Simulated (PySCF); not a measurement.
Cl3GeHS. Atoms are numbered in the order given.

```xyz
6

S      0.7580     2.0863     0.0000
Ge     0.0012     0.0081     0.0000
Cl     0.6543    -1.0982    -1.7316
Cl    -2.1449     0.1186     0.0000
Cl     0.6543    -1.0982     1.7316
H      2.0515     1.6823     0.0000
```

The structure is a stationary point at B3LYP-D3(BJ)/def2-SVP. This is a generated structure with no PubChem entry under its InChIKey; it may be hypothetical. One conformer was computed; it need not be the lowest.

Calculation: PySCF with PBE/def2-TZVP.

ESP charges are fitted to the potential on shells at 1.4 to 2.0 van der Waals radii. Atomic charges (e):

```json
[
 {"atom": "S1", "Löwdin": "0.13", "meta-Löwdin": "-0.21", "IAO": "-0.22", "ESP fit": "(withheld)", "Mulliken": "-0.26"},
 {"atom": "Ge2", "Löwdin": "-0.63", "meta-Löwdin": "0.81", "IAO": "0.85", "ESP fit": "(withheld)", "Mulliken": "0.76"},
 {"atom": "Cl3", "Löwdin": "0.14", "meta-Löwdin": "-0.24", "IAO": "-0.25", "ESP fit": "(withheld)", "Mulliken": "-0.23"},
 {"atom": "Cl4", "Löwdin": "0.16", "meta-Löwdin": "-0.24", "IAO": "-0.25", "ESP fit": "(withheld)", "Mulliken": "-0.23"},
 {"atom": "Cl5", "Löwdin": "0.14", "meta-Löwdin": "-0.24", "IAO": "-0.25", "ESP fit": "(withheld)", "Mulliken": "-0.23"},
 {"atom": "H6", "Löwdin": "0.07", "meta-Löwdin": "0.13", "IAO": "0.12", "ESP fit": "(withheld)", "Mulliken": "0.18"}
]
```

**Question.** Fill in the missing entries. (Estimate from the structure and the level; the computed values follow.)

**Answer.** 
- S1, ESP fit: -0.10
- Ge2, ESP fit: -0.09
- Cl3, ESP fit: -0.02
- Cl4, ESP fit: 0.03
- Cl5, ESP fit: -0.02
- H6, ESP fit: 0.21
